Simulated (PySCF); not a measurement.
CH4AlClSe, SMILES [CH3][Al]([Cl])[SeH]. Heavy atoms are numbered as in [Al:1]([Cl:2])([CH3:3])[SeH:7]. Hydrogens are named by the atom that carries them.

Coordinates come from a B3LYP-D3(BJ)/def2-SVP optimisation. The structure was generated by enumeration; whether it is a known compound was not checked. One conformer was computed; it need not be the lowest.

Level of theory: PySCF with PBE0/def2-TZVP.

ESP charges are fitted to the potential on shells at 1.4 to 2.0 van der Waals radii. Atomic charges (e), one atom of each kind:

```tsv
atom	IAO	ESP fit	meta-Löwdin	Mulliken	Löwdin
Al1	0.89	0.65	0.75	0.55	-0.45
Cl2	-0.36	?	-0.34	-0.27	0.27
C3 (CH3)	-0.82	-0.84	-0.66	-0.58	-0.50
H on C3	0.17	0.22	0.14	0.15	0.15
Se7 (SeH)	-0.27	?	-0.26	-0.29	0.16
H on Se7	0.07	?	0.08	0.13	0.07
```

Question: What belongs in the gaps? (Estimate from the structure and the level; the computed values follow.)

Answer: 
- Cl2, ESP fit: -0.25
- Se7 (SeH), ESP fit: -0.32
- H on Se7, ESP fit: 0.14
